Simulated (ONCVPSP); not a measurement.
# palladium (Pd): ONCV pseudisation with PBE, scalar-relativistic reference atom.

Input for ONCVPSP 4.0.1:

```
# ATOM AND REFERENCE CONFIGURATION
# atsym  z   nc   nv     iexc    psfile
  Pd 46.00    6    3        4      upf
#
#   n    l    f
    1    0    2.00
    2    0    2.00
    2    1    6.00
    3    0    2.00
    3    1    6.00
    3    2   10.00
    4    0    2.00
    4    1    6.00
    4    2   10.00
#
# PSEUDOPOTENTIAL AND OPTIMIZATION
# lmax
    2
#
#   l,   rc,      ep,       ncon, nbas, qcut
    0    1.55    0.00    4    7    6.10
    1    1.25    0.00    3    6   10.90
    2    1.50    0.00    5    9    9.30
#
# LOCAL POTENTIAL
# lloc, lpopt,  rc(5),   dvloc0
    4    5    0.85    2.00
#
# VANDERBILT-KLEINMAN-BYLANDER PROJECTORs
# l, nproj, debl
    0    2    1.30
    1    2    2.30
    2    2    2.70
#
# MODEL CORE CHARGE
# icmod, fcfact, rcfact
    2    0.35    0.85
#
# LOG DERIVATIVE ANALYSIS
# epsh1, epsh2, depsh
   -5.00    5.00    0.04
#
# OUTPUT GRID
# rlmax, drl
    6.00    0.01
#
# TEST CONFIGURATIONS
# ncnf
    4
# nvcnf
#   n    l    f
    3
    4    0    2.00
    4    1    6.00
    4    2    9.00
#
    3
    4    0    2.00
    4    1    6.00
    4    2    8.00
#
    3
    4    0    2.00
    4    1    6.00
    4    2    7.00
#
    3
    4    0    2.00
    4    1    5.00
    4    2   10.00
#
```

Command:

```bash
oncvpsp.x < Pd.dat > Pd.out
```

The program printed (shortened: citation, most of the input echo, consistency checks and plot data are left out):

```
ONCVPSP  (Optimized Norm-Conservinng Vanderbilt PSeudopotential)
scalar-relativistic version 4.0.1

#   n    l    f        energy (Ha)
    1    0    2.00    -8.8809807E+02
    2    0    2.00    -1.2966141E+02
    2    1    6.00    -1.1624568E+02
    3    0    2.00    -2.3374806E+01
    3    1    6.00    -1.8965080E+01
    3    2   10.00    -1.1962057E+01
    4    0    2.00    -3.1358850E+00
    4    1    6.00    -1.8815280E+00
    4    2   10.00    -1.4875187E-01

Reference configufation results
  iterations    33
  all-electron total energy (Ha)   -5.04589139D+03

Begin loop to  construct optimized pseudo wave functions
and semi-local pseudopoentials for all angular momenta

WARNING wellstate: negative energy specified for n= 5 l=  0
WARNING scattering state with energy  0.25000000
WARNING will be used for the first projector

   Wellstate for l =  0  n =  6
     eigenvalue =   0.2500
     asymptotic potential =   0.7500
     half-point radius =  8.3425

Calculating optimized projector #   1

 for l=   0

    Fraction of norm inside rc  0.951743
    Optimizing pswf for qcut=   6.10 a_B^-1,  ecut=  18.63 Ha
    Residual kinetic energy error=  5.46D-04 Ha

    Energy error per electron        Cutoff
         Ha          eV             Ha
         0.01000     0.27211       10.93
         0.00100     0.02721       17.11
         0.00010     0.00272       46.13
         0.00001     0.00027       58.89

Calculating optimized projector #   2

 for l=   0

    Fraction of norm inside rc  0.027464
    Optimizing pswf for qcut=   6.10 a_B^-1,  ecut=  18.63 Ha
    Residual kinetic energy error=  2.32D-04 Ha

    Energy error per electron        Cutoff
         Ha          eV             Ha
         0.01000     0.27211        4.77
         0.00100     0.02721       14.53
         0.00010     0.00272       23.88
         0.00001     0.00027       61.89

   Wellstate for l =  1  n =  5
     eigenvalue =   0.4185
     asymptotic potential =   0.9185
     half-point radius =  3.2723

Calculating optimized projector #   1

 for l=   1

    Fraction of norm inside rc  0.740926
    Optimizing pswf for qcut=  10.89 a_B^-1,  ecut=  59.26 Ha
    Residual kinetic energy error=  2.52D-06 Ha

    Energy error per electron        Cutoff
         Ha          eV             Ha
         0.01000     0.27211       29.96
         0.00100     0.02721       40.59
         0.00010     0.00272       47.99
         0.00001     0.00027       54.02

Calculating optimized projector #   2

 for l=   1

    Fraction of norm inside rc  0.062285
    Optimizing pswf for qcut=  10.89 a_B^-1,  ecut=  59.26 Ha
    Residual kinetic energy error=  4.75D-07 Ha

    Energy error per electron        Cutoff
         Ha          eV             Ha
         0.01000     0.27211       12.83
         0.00100     0.02721       35.27
         0.00010     0.00272       44.91
         0.00001     0.00027       51.55

   Wellstate for l =  2  n =  6
     eigenvalue =   2.5512
     asymptotic potential =   3.0512
     half-point radius =  3.4493

Calculating optimized projector #   1

 for l=   2

    Fraction of norm inside rc  0.560296
    Optimizing pswf for qcut=   9.29 a_B^-1,  ecut=  43.19 Ha
    Residual kinetic energy error=  2.77D-06 Ha

    Energy error per electron        Cutoff
         Ha          eV             Ha
         0.01000     0.27211       23.22
         0.00100     0.02721       30.16
         0.00010     0.00272       36.08
         0.00001     0.00027       40.74

Calculating optimized projector #   2

 for l=   2

    Fraction of norm inside rc  0.083508
    Optimizing pswf for qcut=   9.29 a_B^-1,  ecut=  43.19 Ha
    Residual kinetic energy error=  9.10D-06 Ha

    Energy error per electron        Cutoff
         Ha          eV             Ha
         0.01000     0.27211       23.08
         0.00100     0.02721       30.80
         0.00010     0.00272       37.34
         0.00001     0.00027       43.19

Construct Vanderbilt / Kleinmman-Bylander projectors

B matrix Hermiticity error, ll=   0
   1   2   -2.7978E-04

  Orthonormal projector coefficients  1.7329E+01  2.7488E+00

B matrix Hermiticity error, ll=   1
   1   2    3.2153E-04

  Orthonormal projector coefficients  1.4690E+01  1.9197E+00

B matrix Hermiticity error, ll=   2
   1   2   -2.8047E-04

  Orthonormal projector coefficients  6.2036E+00  9.2112E-01

Model core correction analysis
  based on d2Exc/dn_idn_j

d2excae - all-electron derivatives

   -3.401487D-02   -3.017035D-02   -1.686352D-02
   -3.017053D-02   -2.805457D-02   -1.761360D-02
   -1.686375D-02   -1.761372D-02   -1.719887D-02

d2excps - pseudofunction derivatives with no core correction

   -4.972858D-02   -3.185254D-02   -1.713733D-02
   -3.185418D-02   -3.073956D-02   -1.898504D-02
   -1.713783D-02   -1.898521D-02   -1.782070D-02

rms 2nd derivative error    5.416979E-03

amplitude prefactor, scale prefactor
   13.5308    1.1322

d2excps - pseudofunction derivatives with core correction

   -2.890142D-02   -2.727989D-02   -1.578853D-02
   -2.727981D-02   -2.885556D-02   -1.841930D-02
   -1.578863D-02   -1.841945D-02   -1.768577D-02

rms 2nd derivative error    2.293637E-03

Pseudoatom total energy -128.330106

Diagnostic tests using Vanderbilt-Kleinman-Bylander pseudopotentials
  1 or more projectors used as specified by nproj input data

   l    rcore       rmatch      e in        delta e   norm test  slope test

   0   1.5509790   1.5980701  -3.1358850   0.0000027   1.0001888   1.0001752
   0   1.5509790   1.5980701   0.2500000   0.0000235   1.0003200   1.0003200

   1   1.2504854   1.2884528  -1.8815280  -0.0000177   1.0001723   1.0002020
   1   1.2504854   1.2884528   0.4184720   0.0000100   1.0004254   1.0004254

   2   1.5052756   1.5509790  -0.1487519   0.0000027   1.0000863   1.0001043
   2   1.5052756   1.5509790   2.5512481   0.0000442   1.0003447   1.0003447

 Testing for bound ghosts
   n   l    E NL Schr. Eq   E Basis Diag.   E Cutoff

   1   0       -3.135882       -3.135877     79.18

   2   1       -1.881546       -1.881321     99.00

   3   2       -0.148749       -0.140277    195.46

 Testing for highly-localized positive-energy ghosts
       l    <radius>/rc     E Basis Diag.   E Cutoff

       0        0.371387        3.382555     79.18  WARNING - GHOST(+)

Test configuration 0

   n   l     f        eae           eps        diff
   1   0  2.0000 -888.09806789
   2   0  2.0000 -129.66141268
   2   1  6.0000 -116.24568379
   3   0  2.0000  -23.37480635
   3   1  6.0000  -18.96507966
   3   2 10.0000  -11.96205705
   4   0  2.0000   -3.13588497   -3.13588228    2.69D-06
   4   1  6.0000   -1.88152800   -1.88154568   -1.77D-05
   4   2 10.0000   -0.14875187   -0.14874917    2.70D-06

    Total energies and differences
      AE_ref= -5.04589139D+03  AE_tst= -5.04589139D+03  dif=  0.00D+00
      PS_ref= -1.28330106D+02  PS_tst= -1.28330106D+02  dif=  5.97D-13
      PSP excitation error= -5.97D-13

Test configuration 1

   n   l     f        eae           eps        diff
   1   0  2.0000 -888.51456186
   2   0  2.0000 -130.08003669
   2   1  6.0000 -116.66409995
   3   0  2.0000  -23.79386541
   3   1  6.0000  -19.38414227
   3   2 10.0000  -12.38120523
   4   0  2.0000   -3.55297633   -3.55256246    4.14D-04
   4   1  6.0000   -2.29556440   -2.29552479    3.96D-05
   4   2  9.0000   -0.53705891   -0.53708033   -2.14D-05

    Total energies and differences
      AE_ref= -5.04589139D+03  AE_tst= -5.04555641D+03  dif=  3.35D-01
      PS_ref= -1.28330106D+02  PS_tst= -1.27995119D+02  dif=  3.35D-01
      PSP excitation error= -4.88D-06

Test configuration 2

   n   l     f        eae           eps        diff
   1   0  2.0000 -889.03136842
   2   0  2.0000 -130.60102612
   2   1  6.0000 -117.18479811
   3   0  2.0000  -24.31259753
   3   1  6.0000  -19.90287743
   3   2 10.0000  -12.90042856
   4   0  2.0000   -4.06011143   -4.05951874    5.93D-04
   4   1  6.0000   -2.79643687   -2.79625372    1.83D-04
   4   2  8.0000   -1.00419901   -1.00420941   -1.04D-05

    Total energies and differences
      AE_ref= -5.04589139D+03  AE_tst= -5.04479134D+03  dif=  1.10D+00
      PS_ref= -1.28330106D+02  PS_tst= -1.27229982D+02  dif=  1.10D+00
      PSP excitation error= -7.73D-05

Test configuration 3

psatom: WARNING lschvkbb convergence error n,l,iter=   3   2   3
ea(ii),et,emin,emax -1.487492E-01 -1.636241E-01 -1.636241E-01 -1.636241E-01
run_config: WARNING for fully non-local PS atom, stg. 1
 WARNING no output for configuration 4

Test configuration 4

   n   l     f        eae           eps        diff
   1   0  2.0000 -888.65558165
   2   0  2.0000 -130.17670083
   2   1  6.0000 -116.76490465
   3   0  2.0000  -23.88505773
   3   1  6.0000  -19.47544032
   3   2 10.0000  -12.47057214
   4   0  2.0000   -3.60549421   -3.61057617   -5.08D-03
   4   1  5.0000   -2.34236088   -2.34282292   -4.62D-04
   4   2 10.0000   -0.56699600   -0.56690465    9.13D-05

    Total energies and differences
      AE_ref= -5.04589139D+03  AE_tst= -5.04379061D+03  dif=  2.10D+00
      PS_ref= -1.28330106D+02  PS_tst= -1.26227836D+02  dif=  2.10D+00
      PSP excitation error= -1.49D-03
```

The run took about 3.7 s on one core of a shared server CPU.
